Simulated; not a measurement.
A set of 12 reactions (group exchange), with CCSD(T)/CBS values in kJ/mol:

```csv
reaction,ΔE
`NB(Cl)CF` + `OCS` → `OB(Cl)CF` + `NCS`,-15.7
`[SiH3]S[CH2][GeH3]` + CH₃OH → `OC[CH2][GeH3]` + `[SiH3]S`,-22.8
`[NH2][Al]([NH2])[F]` + `FC(F)(F)O[SiH3]` → `[NH2][Al]([NH2])[O][SiH3]` + `FC(F)(F)F`,35.6
`C[SiH2][Al]1[CH2][SiH2]1` + `FCSS` → `[F][Al]1[CH2][SiH2]1` + `C[SiH2]CSS`,-250.8
`C=CCB(F)F` + `Cl[SiH](Cl)Cl` → `FB(F)[Si](Cl)(Cl)Cl` + `C=CC`,34.9
`C=[N][GaH][CH3]` + SiH₄ → `[CH3][GaH][SiH3]` + `C=N`,16.4
`CN[SiH2]N` + `CC(C)C(C)Cl` → `CC(Cl)[SiH2]N` + `CNC(C)C`,96.0
`O[Si]([SiH3])(Cl)Cl` + `COCN` → `NCOC[SiH3]` + `O[SiH](Cl)Cl`,19.9
`BBBr` + `NCOCO` → `NBBr` + `BCOCO`,-209.9
`[OH][GeH2][NH][SiH](O)F` + `O=C=C(O)Cl` → `[OH][GeH2][NH][SiH](O)Cl` + `O=C=C(O)F`,83.6
`CB(S)CF` + `CC1CO1` → `CB(C)S` + `FCC1CO1`,-10.9
`[SeH][SnH2][SeH]` + `[Cl][SnH2][Cl]` → `[Cl][SnH]([Cl])[SeH]` + `[SeH][SnH3]`,2.8
```

Gas-phase electronic energies from the program, PBE0-D4/def2-TZVP geometries. CCSD(T)/CBS adds triple-zeta CCSD(T) − MP2 to the extrapolated MP2 energy (def2 sets, frozen cores). This one scheme is used for every species. DFT in def2-TZVPP. B3LYP here is the variant with VWN-RPA as its local correlation; programs differ in this. def2 core potentials past Kr. For Br, Ga, Ge, Se, Sn outer-core shells are correlated without core-valence functions, which leaves a few kJ/mol of doubt a bond. Scalar relativity is left out up to krypton. Each species was taken in one conformer, which may not be the lowest.

**Question.** Give the mean, mean absolute and largest difference (level minus CCSD(T)/CBS, kJ/mol) for: B3LYP-D4, B2PLYP, PBE, r2SCAN, PBE0, B3LYP, MP2/def2-TZVPP, SCS-MP2/def2-TZVPP, CCSD/def2-TZVPP, HF/def2-QZVPP, MP2/def2-QZVPP, SCS-MP2/def2-QZVPP, HF/CBS(def2), MP2/CBS(def2). (An estimate is asked.)

**Answer.** The calculation gave: 
```json
{"level": "B3LYP-D4", "mean": "0.1", "mean absolute": "4.6", "largest": "11.4"}
{"level": "B2PLYP", "mean": "0.1", "mean absolute": "2.4", "largest": "6.7"}
{"level": "PBE", "mean": "1.2", "mean absolute": "8.7", "largest": "39.0"}
{"level": "r2SCAN", "mean": "0.4", "mean absolute": "4.1", "largest": "17.4"}
{"level": "PBE0", "mean": "0.4", "mean absolute": "6.9", "largest": "30.7"}
{"level": "B3LYP", "mean": "0.7", "mean absolute": "4.2", "largest": "20.5"}
{"level": "MP2/def2-TZVPP", "mean": "-0.9", "mean absolute": "4.6", "largest": "-14.0"}
{"level": "SCS-MP2/def2-TZVPP", "mean": "-0.3", "mean absolute": "3.3", "largest": "9.5"}
{"level": "CCSD/def2-TZVPP", "mean": "-0.7", "mean absolute": "2.0", "largest": "5.6"}
{"level": "HF/def2-QZVPP", "mean": "0.2", "mean absolute": "5.1", "largest": "-11.5"}
{"level": "MP2/def2-QZVPP", "mean": "-0.6", "mean absolute": "5.1", "largest": "-18.5"}
{"level": "SCS-MP2/def2-QZVPP", "mean": "-0.1", "mean absolute": "3.8", "largest": "-10.8"}
{"level": "HF/CBS(def2)", "mean": "0.2", "mean absolute": "5.1", "largest": "-11.5"}
{"level": "MP2/CBS(def2)", "mean": "-0.4", "mean absolute": "5.3", "largest": "-20.4"}
```

The largest T1 diagnostic in the set is 0.016, for `O=C=C(O)F` (customary mark 0.02).

CCSD(T)/CBS is a level of theory with its own doubt, and the functionals carry their triple-zeta basis error, so these figures describe this set and don't rank the functionals.

Wall-clock times of runs on species here (5 to 17 atoms): PBE0-D4/def2-TZVPP single point (48 runs), 0.45 to 9.5 s each on 2 to 4 threads, plus one NVIDIA H100 GPU for 3 of the runs; B3LYP-D4/def2-TZVPP single point (48 runs), 0.65 to 14 s each on 2 to 4 threads, plus one NVIDIA H100 GPU for 3 of the runs; MP2/def2-QZVPP single point (41 runs), 5 to 53 s each on 2 to 4 threads, plus one NVIDIA H100 GPU for 3 of the runs; PBE0-D4/def2-TZVP relaxation (48 runs), 2 to 85 s each on 2 to 4 threads, plus one NVIDIA H100 GPU for 3 of the runs; CCSD(T)/def2-TZVPP single point (48 runs), 1 s to 15 min each on 2 to 4 threads, plus one NVIDIA H100 GPU for 6 of the runs; PBE0-D4/def2-TZVP vibrational analysis (34 runs), 9 s to 4.8 min each on 2 to 4 threads. They ran on various AMD EPYC, Arm Neoverse and Intel Xeon processors (where recorded). Some hosts and some GPUs were shared with other jobs. The program was a development build.
